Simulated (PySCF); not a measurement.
The aim was a calculation of sulfur monoxide (OS), triplet, geometry from GFN2-xTB with PBE0/def2-SVPD, IEF-PCM(water) run with PySCF.

The PySCF input:
```python
from pyscf import gto, scf, dft, solvent

mol = gto.Mole()
mol.atom = '''
    O    -0.000000   -0.000000   -0.978011
    S     0.000000    0.000000    0.489005
'''
mol.basis = 'def2-svpd'
mol.charge = 0
mol.spin = 2
mol.verbose = 4
mol.build()

mf = dft.UKS(mol)
mf.xc = 'pbe0'
mf = mf.PCM()
mf.with_solvent.method = 'IEF-PCM'
mf.with_solvent.eps = 'water'
mf.kernel()
```

Output, abridged:

```
DIIS = <class 'pyscf.scf.diis.CDIIS'>
diis_start_cycle = 1
diis_space = 8
diis_damp = 0
SCF conv_tol = 1e-09
SCF conv_tol_grad = None
SCF max_cycles = 50
direct_scf = True
direct_scf_tol = 1e-13
number electrons alpha = 13  beta = 11
XC library pyscf.dft.libxc version 7.1.2
    S. Lehtola, C. Steigemann, M. J. T. Oliveira, and M. A. L. Marques,  SoftwareX 7, 1–5 (2018)
XC functionals = pbe0
    C. Adamo and V. Barone,  J. Chem. Phys. 110, 6158 (1999)
    M. Ernzerhof and G. E. Scuseria,  J. Chem. Phys. 110, 5029 (1999)
radial grids:
    Treutler-Ahlrichs [JCP 102, 346 (1995); DOI:10.1063/1.469408] (M4) radial grids

becke partition: Becke, JCP 88, 2547 (1988); DOI:10.1063/1.454033
pruning grids: <function nwchem_prune>
grids dens level: 3
symmetrized grids: False
atomic radii adjust function: <function treutler_atomic_radii_adjust>
small_rho_cutoff = 0
******** <class 'pyscf.solvent.pcm.PCM'> (In testing) ********

WARN: PCM is an experimental feature. It is still in testing.
Features and APIs may be changed in the future.

lebedev_order = 29 (302 grids per sphere)
eps = water
frozen = False
Set gradient conv threshold to 3.16228e-05
tot grids = 32968
Traceback (most recent call last):
  File "input.py", line 19, in <module>
  File "<string>", line 2, in kernel
  File "site-packages/pyscf/scf/hf.py", line 2099, in scf
  File "site-packages/pyscf/scf/hf.py", line 132, in kernel
  File "site-packages/pyscf/solvent/_attach_solvent.py", line 88, in get_veff
  File "site-packages/pyscf/solvent/ddcosmo.py", line 764, in kernel
  File "site-packages/pyscf/solvent/pcm.py", line 470, in _get_vind
  File "site-packages/pyscf/solvent/pcm.py", line 433, in build
TypeError: unsupported operand type(s) for -: 'str' and 'float'
```

Q: Why isn't this the intended calculation, and what should change?

A: Eps was given the solvent's name. The program stops before any SCF cycle: `TypeError: unsupported operand type(s) for -: 'str' and 'float'`. Mend: 78.3553.
```diff
 mf.with_solvent.method = 'IEF-PCM'
-mf.with_solvent.eps = 'water'
+mf.with_solvent.eps = 78.3553
 mf.kernel()
```
The mended run converges to -472.96593 Eh.
